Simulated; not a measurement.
A structure relaxed at PBE-D4/def2-SVP, charge 0, singlet:

```xyz
10

Cd    0.346   -0.230   -0.372
C     1.584    0.271   -2.018
H     2.336    1.031   -1.725
H     0.979    0.682   -2.851
H     2.122   -0.625   -2.389
C    -0.891   -0.712    1.268
C    -1.623    0.188    1.957
H    -0.959   -1.767    1.601
H    -1.633    1.266    1.716
H    -2.261   -0.103    2.814
```

(1) Give its formula, name or SMILES.

(2) Summarise the bond lengths by kind (pairs closer than 1.2 times the sum of covalent radii, bridged metal pairs left out).

Results:

(1) CdMe(vinyl) (C3H6Cd).

(2) 2 × C–Cd 2.11 to 2.12 Å; 1 × C–C 1.35 Å; 6 × C–H 1.11 Å. The metal has 2 neighbours: C 2.12 Å, C 2.11 Å.

In the def2 sets Cd takes a core potential; there is no spin–orbit coupling.

Timing: the PBE-D4/def2-SVP relaxation behind this (10 atoms in its input) took 11 s (wall time) on 4 threads of Arm Neoverse V1. The host was shared, so the time is rough. The program was a development build.
